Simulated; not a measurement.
Reactions of FH3OSiZn, SMILES `[F][Zn][O][SiH3]`.

Calculated with an electronic-structure code (gas phase, PBE0-D4/def2-TZVP geometries, no zero-point term in ΔE). CBS: MP2 limit from def2 TZ/QZ plus the TZ coupled-cluster correction, frozen cores. DFT in def2-TZVPP. Elements past krypton have def2 core potentials. For Ga, Ge, Se, Sn outer-core shells are correlated without core-valence functions, which leaves a few kJ/mol of doubt a bond. Scalar relativity is left out up to krypton. Each species was taken in one conformer, which may not be the lowest.

```tsv
reaction	PBE0-D4 (kJ/mol)	B2PLYP (kJ/mol)	ωB97X-V (kJ/mol)	MP2/CBS(def2) (kJ/mol)
`[F][Zn][O][SiH3]` + `C[O][Ge]([F])([Cl])[SeH]` → `C[O][Zn][O][SiH3]` + `[F][Ge]([F])([Cl])[SeH]`	20	19	22	28
`[F][Zn][O][SiH3]` + `CC(C)OB(N)N` → `NB(N)O[SiH3]` + `CC(C)[O][Zn][F]`	10	13	15	16
`[F][Zn][O][SiH3]` + `CC(C)C(C)S` → `C[CH](S)[Zn][F]` + `CC(C)O[SiH3]`	94	100	103	120
`[F][Zn][O][SiH3]` + `C[CH](C)[Sn][OH]` → `C[CH](C)[Zn][F]` + `[OH][Sn][O][SiH3]`	-71	-72	-69	-67
`[F][Zn][O][SiH3]` + `[SiH3][N]([SiH3])[GaH2]` → `[SiH3][O][ZnH]` + `F[SiH2][N]([SiH3])[GaH2]`	-105	-106	-103	-100
`[F][Zn][O][SiH3]` + `C[S][SnH3]` → `[SiH3][S][SnH3]` + `C[O][Zn][F]`	79	92	87	96
`[F][Zn][O][SiH3]` + `[CH3][AlH][OH]` → `[OH][AlH][SiH3]` + `C[O][Zn][F]`	192	213	203	231
```

Task: Give the CCSD(T)/CBS values in the same order. (Estimate.)

Result: the program gave: 28, 15, 113, -63, -98, 92, 214 kJ/mol.

Largest T1 diagnostic: 0.017, for `C[O][Zn][F]`.

Wall times of runs on species here (6 to 18 atoms): PBE0-D4/def2-TZVPP single point (21 runs), 1.2 to 13 s each on 2 to 8 threads, plus one NVIDIA H100 GPU for 6 of the runs; PBE0-D4/def2-TZVP vibrational analysis (14 runs), 38 s to 4.1 min each on 2 to 8 threads, plus one NVIDIA H100 GPU for one of the runs. They ran on various AMD EPYC, Arm Neoverse and Intel Xeon processors (where recorded). Some hosts and some GPUs were shared, so the times are rough. The program was a development build.
